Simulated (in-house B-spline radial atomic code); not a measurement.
Values are calculated unless marked as measured or tabulated.
# Extrapolating the RPA correlation energy in partial waves: the moscovium ion Mc⁴⁺

All-electron RPA on PBE0 orbitals from a B-spline radial code for spherical atoms, scalar-relativistic (spin-free one-electron X2C), finite nucleus, configuration [Rn] 5f14 6d10 7s1, highest spin. The configuration is carried over from the isoelectronic series. Without the two-electron picture change, the correlation of inner shells comes somewhat too large for so heavy an element. RPA overbinds a lone outer s electron by self-correlation, and G0W0 tends to as well. With empty states up to angular momentum L the sums are:

```csv
L,E_c(L) (hartree)
5,-9.044562
6,-9.777572
7,-10.180297
8,-10.414392
```

For large l each further wave adds A/(l + 1/2)⁴, because the basis must build the cusp where two electrons meet.

Question: Estimate the limit from L = 7 and L = 8.

Answer: Wave 8 adds -0.234095, against a sum of (l + 1/2)⁻⁴ of 1.91569e-04, so A = -1222. The sum over l > 8 is ζ(4, 9.5) = 4.5445e-04, close to 1/(3 × 9³) = 4.5725e-04. The tail is -0.555339 and the limit -10.96973 hartree.

Question: How good is the estimate?

Answer: A run to L = 11 sums to -10.69639 and extrapolates to -10.88295 hartree, 21.17 millihartree from the run before, so it has not settled and is itself too deep. The estimate differs from that by -86.78 millihartree, while the bare sum at L = 8 misses 468.6 millihartree (4.3 %).

Timing: 7 timed runs behind this took 14 to 26 s of wall time each (median 20 s), on one thread (processor not recorded).
